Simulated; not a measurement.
Starting geometry of a relaxation: [H5O4Si]+ (intended: SMILES O[Si](O)(O)[OH2+]), torsions set: O1-Si2-O5-H9 = 120 deg, O5-Si2-O3-H7 = 0 deg.

```xyz
10

O      0.6973    -0.4083     1.6201
Si     0.4720    -0.0676     0.0888
O      0.3638    -1.2237    -1.0006
O      1.0808     1.3414    -0.3144
O     -1.2919     0.3805    -0.0637
H      0.4963    -1.2156     2.0925
H     -0.3963    -1.5072    -1.5013
H      1.9220     1.7161    -0.0601
H     -1.4810     1.2722    -0.3900
H     -1.8632    -0.2878    -0.4716
```
Charge +1, spin multiplicity 1.

Level of theory: PBE0/def2-TZVP, restricted as run.

After 16 energy evaluations the energy has fallen by 11.6 kcal/mol and the intended bonds are there. The end point (C1): minimum. The set torsions now read 97, 88°.

Final geometry:
Bond lengths (Å): O1–Si2 1.590, O1–H6 0.961, Si2–O3 1.589, Si2–O4 1.593, Si2–O5 1.808, O3–H7 0.961, O4–H8 0.960, O5–H9 0.970, O5–H10 0.969; angles (°): Si2–O1–H6 123.6, O1–Si2–O3 112.9, O1–Si2–O4 117.8, O1–Si2–O5 102.9, O3–Si2–O4 120.1, O3–Si2–O5 103.9, O4–Si2–O5 94.1, Si2–O3–H7 125.1, Si2–O4–H8 125.0, Si2–O5–H9 118.7, Si2–O5–H10 122.7, H9–O5–H10 111.8.

Bonds are judged by distance (1.2 times the sum of covalent radii, 1.32 for bridging hydrogen, 1.5 where pieces are held stiffly; atoms across a flat four-ring of two O, N, S or halogen bridges, and doubly bridged s-block atoms, are not joined).
